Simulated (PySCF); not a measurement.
# How methods differ on the ionisation energy of Cf⁷⁵⁺

Cf⁷⁵⁺ [Ar] 3d5 [3d3/2^4 3d5/2^1, M_J = 5/2] → Cf⁷⁶⁺ [Ar] 3d4 [3d3/2^4, M_J = 0], as a difference of total energies. All numbers are calculated (PySCF 2.14, the two-component X2C-1e Hamiltonian, in an even-tempered Gaussian basis (15 s from 29 bohr⁻², ratio 2.8; 13 p from 38 bohr⁻², ratio 2.8; 8 d from 38 bohr⁻², ratio 2.8; 3 f from 120 bohr⁻², ratio 3)). Correlated levels: [Ne] frozen; the 72 highest virtual spinors dropped. "Screened" scales the spin-orbit matrix elements by Boettger's factors to mimic the two-electron term; Breit and QED terms are absent.

```json
{"method": "GHF (spin-free)", "ionisation energy (eV)": "9815.2"}
{"method": "GMP2 (spin-free)", "ionisation energy (eV)": "9815.2"}
{"method": "GHF (screened spin-orbit)", "ionisation energy (eV)": "9667.8"}
{"method": "GMP2 (screened spin-orbit)", "ionisation energy (eV)": "9667.7"}
```

Breit and QED terms and the two-electron picture change are absent.

The spin-free rows relax to the high-spin LS determinant and lack the spin-orbit shift.

The labels give the starting determinants; with spin-orbit coupling the two ends relaxed to ⟨J²⟩ = 8.75, ⟨L²⟩ = 7.42, ⟨S²⟩ = 2.68 and ⟨J²⟩ = 0.00, ⟨L²⟩ = 2.62, ⟨S²⟩ = 2.62.

For comparison: 9660 ± 100 eV (theoretical estimate listed by NIST; NIST Atomic Spectra Database, ionization energies).
